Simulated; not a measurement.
Sg, configuration [Rn] 5f14 6d4 7s2.

Method: scalar-relativistic Kohn-Sham, PBE, spin-unpolarised, spherical densities, point nucleus; hard spherical wall at 3 bohr; computed with a radial shooting solver on a logarithmic mesh with Libxc functionals.

Energy parts (eV):
total: -1102908.88
kinetic: 1412896.12
electron-nucleus: -2900723.49
Hartree: 401697.29
exchange-correlation: -16778.80

Orbitals (lengths in bohr, moments of r in powers of bohr; <r^-3> diverges for s and p1/2):
| orbital | occ. | eigenvalue (eV) | <r^2> | <r^-3> | <r^4> |
|---|---|---|---|---|---|
| 1s | 2 | -166511.8 | 0.0001686 | - | 8.657e-08 |
| 2s | 2 | -32988.83 | 0.002473 | - | 0.00001096 |
| 2p | 6 | -25575.02 | 0.002455 | 89420 | 0.00001217 |
| 3s | 2 | -8676.565 | 0.01599 | - | 0.0003881 |
| 3p | 6 | -6684.232 | 0.01854 | 22980 | 0.0005382 |
| 3d | 10 | -5356.243 | 0.01570 | 2178 | 0.0004273 |
| 4s | 2 | -2377.721 | 0.07190 | - | 0.007363 |
| 4p | 6 | -1732.850 | 0.08875 | 6499 | 0.01139 |
| 4d | 10 | -1226.776 | 0.09572 | 575.9 | 0.01388 |
| 4f | 14 | -735.4230 | 0.08823 | 134.4 | 0.01324 |
| 5s | 2 | -560.3337 | 0.2848 | - | 0.1128 |
| 5p | 6 | -350.2309 | 0.3771 | 1764 | 0.2011 |
| 5d | 10 | -171.6360 | 0.4979 | 134.2 | 0.3689 |
| 5f | 14 | -8.7575 | 0.9049 | 19.32 | 1.485 |
| 6s | 2 | -71.0626 | 1.323 | - | 2.495 |
| 6p | 6 | -21.5113 | 2.082 | 281.5 | 5.994 |
| 6d | 4 | 18.3093 | 3.101 | 15.58 | 12.15 |
| 6f | 0 | 56.2970 | 3.886 | 4.666 | 18.47 |
| 7s | 2 | 24.3780 | 3.867 | - | 18.28 |
| 7p | 0 | 50.5263 | 3.944 | 224.6 | 20.08 |
| 7d | 0 | 88.2811 | 3.715 | 27.81 | 19.37 |

The highest occupied level is 7s at 24.378 eV. The density falls to 0.001 e/bohr^3 at r = 2.90 bohr. Summed over all electrons, <r^2> = 58.95 bohr^2, which gives a Langevin (diamagnetic) susceptibility term of -46.7 x 10^-6 cm^3/mol.

The run behind this needed 0.28 s of wall time on one thread (processor not recorded).
